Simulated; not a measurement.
All-electron atom: the palladium ion Pd2+ in [Ar] 3d10 4s1 4p6 4d8 5d1 (not the ground configuration).

Method: scalar-relativistic Kohn-Sham, MS2 meta-GGA, spin-polarised, spherical densities, finite nucleus; open shells are filled with parallel spins first (spin-orbit coupling, left out, can overturn this in heavy ions); meta-GGA in the generalised Kohn-Sham scheme; Fermi nuclear charge, rms radius 4.5318 fm; computed with a radial shooting solver on a logarithmic mesh with Libxc functionals.

Energy parts (hartree):
total: -5040.73058
kinetic: 5228.53107
electron-nucleus: -12123.54557
Hartree: 1996.66107
exchange-correlation: -142.37715

Orbitals (lengths in bohr, moments of r in powers of bohr):
orbital  occ.  eigenvalue (hartree)      <r>      <r^4>   <1/r>
1s up       1             -890.5799  0.03184  4.878e-06   48.25
1s down     1             -890.5695  0.03184  4.878e-06   48.25
2s up       1             -131.4851   0.1382  0.0008719   10.96
2s down     1             -131.4620   0.1382  0.0008716   10.96
2p up       3             -117.8577   0.1206  0.0006274   10.58
2p down     3             -117.8361   0.1206  0.0006272   10.58
3s up       1             -25.03301   0.3780    0.04102   3.838
3s down     1             -25.02143   0.3781    0.04092   3.836
3p up       3             -20.51816   0.3780    0.04440   3.649
3p down     3             -20.50130   0.3780    0.04422   3.648
3d up       5             -13.41575   0.3576    0.04386   3.417
3d down     5             -13.38815   0.3575    0.04355   3.417
4s up       1              -4.58457   0.9360      1.448   1.461
4s down     0              -4.41246   0.9362      1.465   1.464
4p up       3              -3.27387    1.017      2.134   1.325
4p down     3              -3.11771    1.022      2.209   1.320
4d up       5              -1.37259    1.277      6.594   1.037
4d down     3              -1.26498    1.306      7.357   1.015
5d up       1              -0.36148    4.321      640.6  0.2894

The highest occupied level is 5d up at -9.836 eV. The configuration is held as typed, so some empty levels lie below it. The spin density at the nucleus is 230.1 e/bohr^3 (1s 1.2, 2s -0.3, 3s 2.1, 4s 227.1). Spin moment in Bohr magnetons: 4. Summed over all electrons, <r^2> = 47.68 bohr^2, which gives a Langevin (diamagnetic) susceptibility term of -37.8 x 10^-6 cm^3/mol. The electron density at the nucleus is 1.358e+05 e/bohr^3 (large components only). The density falls to 0.001 e/bohr^3 at r = 4.61 bohr.

Timing: the run behind this took 0.22 s on one thread (processor not recorded).
